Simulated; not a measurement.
Species: Mt. Configuration: [Rn] 5f14 6d7 7s2 (a chosen configuration; the ground configuration is not known).

Method: scalar-relativistic Kohn-Sham, XLYP, spin-unpolarised, spherical densities, finite nucleus; Fermi nuclear charge, rms radius 6.02 fm (estimated from 0.836 A^(1/3) + 0.57 fm); computed with a radial shooting solver on a logarithmic mesh with Libxc functionals.

Energy parts (hartree):
part                        energy
total                  -43592.7781
kinetic                 56385.3990
electron-nucleus      -115000.8398
Hartree                 15673.6771
exchange-correlation     -651.0144

Orbitals (lengths in bohr, moments of r in powers of bohr):
| orbital | occ. | eigenvalue (hartree) | <1/r> |
|---|---|---|---|
| 1s | 2 | -6559.479 | 174.5 |
| 2s | 2 | -1317.388 | 41.22 |
| 2p | 6 | -1009.058 | 30.22 |
| 3s | 2 | -350.1605 | 14.80 |
| 3p | 6 | -267.5422 | 11.81 |
| 3d | 10 | -214.3477 | 10.68 |
| 4s | 2 | -98.23232 | 6.478 |
| 4p | 6 | -71.46564 | 5.346 |
| 4d | 10 | -51.20958 | 4.792 |
| 4f | 14 | -31.96815 | 4.439 |
| 5s | 2 | -24.58399 | 3.055 |
| 5p | 6 | -15.75469 | 2.523 |
| 5d | 10 | -8.48942 | 2.145 |
| 5f | 14 | -1.82997 | 1.679 |
| 6s | 2 | -4.11240 | 1.358 |
| 6p | 6 | -1.85583 | 1.040 |
| 6d | 7 | -0.21235 | 0.6547 |
| 7s | 2 | -0.29399 | 0.4685 |

The highest occupied level is 6d at -5.778 eV. The electron density at the nucleus is 3.077e+07 e/bohr^3 (large components only). The density falls to 0.001 e/bohr^3 at r = 4.56 bohr. Summed over all electrons, <r^2> = 82.53 bohr^2, which gives a Langevin (diamagnetic) susceptibility term of -65.4 x 10^-6 cm^3/mol.

Time and hardware: the run behind this took 0.23 s (wall time) on one thread (processor not recorded).
